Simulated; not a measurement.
Values are calculated unless marked as measured or tabulated.
Db, 105 electrons, occupied as [Rn] 5f14 6d3 7s2.

Code: a radial shooting solver on a logarithmic mesh with Libxc functionals. Model: scalar-relativistic Kohn-Sham, revPBE, spin-polarised, spherical densities, point nucleus; open shells are filled with parallel spins first (spin-orbit coupling, left out, can overturn this in heavy ions).

Energy parts (eV):
| part | energy |
|---|---|
| total | -1075406.96 |
| kinetic | 1366888.24 |
| electron-nucleus | -2816484.50 |
| Hartree | 390656.23 |
| exchange-correlation | -16466.94 |

Orbitals (lengths in bohr, moments of r in powers of bohr; r(90%) holds 90 % of the orbital's charge):
1s down: occ. 1; eigenvalue (eV) -162380.3; r(90%) 0.0207; <r> 0.01100
1s up: occ. 1; eigenvalue (eV) -162380.3; r(90%) 0.0207; <r> 0.01100
2s up: occ. 1; eigenvalue (eV) -32047.85; r(90%) 0.0727; <r> 0.04617
2s down: occ. 1; eigenvalue (eV) -32047.81; r(90%) 0.0727; <r> 0.04617
2p up: occ. 3; eigenvalue (eV) -24998.02; r(90%) 0.0743; <r> 0.04521
2p down: occ. 3; eigenvalue (eV) -24997.98; r(90%) 0.0743; <r> 0.04521
3s up: occ. 1; eigenvalue (eV) -8420.396; r(90%) 0.177; <r> 0.1199
3s down: occ. 1; eigenvalue (eV) -8420.387; r(90%) 0.177; <r> 0.1199
3p up: occ. 3; eigenvalue (eV) -6522.377; r(90%) 0.192; <r> 0.1279
3p down: occ. 3; eigenvalue (eV) -6522.369; r(90%) 0.192; <r> 0.1279
3d up: occ. 5; eigenvalue (eV) -5232.062; r(90%) 0.181; <r> 0.1173
3d down: occ. 5; eigenvalue (eV) -5232.036; r(90%) 0.181; <r> 0.1173
4s up: occ. 1; eigenvalue (eV) -2308.980; r(90%) 0.367; <r> 0.2566
4s down: occ. 1; eigenvalue (eV) -2308.948; r(90%) 0.367; <r> 0.2566
4p up: occ. 3; eigenvalue (eV) -1694.223; r(90%) 0.408; <r> 0.2835
4p down: occ. 3; eigenvalue (eV) -1694.194; r(90%) 0.408; <r> 0.2835
4d up: occ. 5; eigenvalue (eV) -1202.381; r(90%) 0.431; <r> 0.2927
4d down: occ. 5; eigenvalue (eV) -1202.345; r(90%) 0.431; <r> 0.2927
4f up: occ. 7; eigenvalue (eV) -721.4346; r(90%) 0.428; <r> 0.2806
4f down: occ. 7; eigenvalue (eV) -721.4026; r(90%) 0.428; <r> 0.2806
5s up: occ. 1; eigenvalue (eV) -553.3348; r(90%) 0.724; <r> 0.5143
5s down: occ. 1; eigenvalue (eV) -553.2541; r(90%) 0.724; <r> 0.5143
5p up: occ. 3; eigenvalue (eV) -353.6250; r(90%) 0.836; <r> 0.5895
5p down: occ. 3; eigenvalue (eV) -353.5631; r(90%) 0.836; <r> 0.5896
5d up: occ. 5; eigenvalue (eV) -180.8814; r(90%) 0.977; <r> 0.6748
5d down: occ. 5; eigenvalue (eV) -180.8281; r(90%) 0.976; <r> 0.6746
6s up: occ. 1; eigenvalue (eV) -84.2959; r(90%) 1.57; <r> 1.109
6s down: occ. 1; eigenvalue (eV) -83.8235; r(90%) 1.57; <r> 1.105
6p up: occ. 3; eigenvalue (eV) -37.0774; r(90%) 2.05; <r> 1.420
6p down: occ. 3; eigenvalue (eV) -36.0006; r(90%) 2.03; <r> 1.408
5f up: occ. 7; eigenvalue (eV) -23.2639; r(90%) 1.41; <r> 0.9026
5f down: occ. 7; eigenvalue (eV) -23.0098; r(90%) 1.39; <r> 0.8961
7s up: occ. 1; eigenvalue (eV) -6.8832; r(90%) 4.50; <r> 3.069
7s down: occ. 1; eigenvalue (eV) -5.3913; r(90%) 4.78; <r> 3.211
6d up: occ. 3; eigenvalue (eV) -3.4014; r(90%) 4.02; <r> 2.520
6d down: occ. 0; eigenvalue (eV) -1.8135; r(90%) 4.47; <r> 2.700
7p up: occ. 0; eigenvalue (eV) -1.3697; r(90%) 8.04; <r> 5.182

The highest occupied level is 6d up at -3.401 eV. Spin moment in Bohr magnetons: 3.

The run behind this needed 0.39 s of wall time on one thread (processor not recorded).
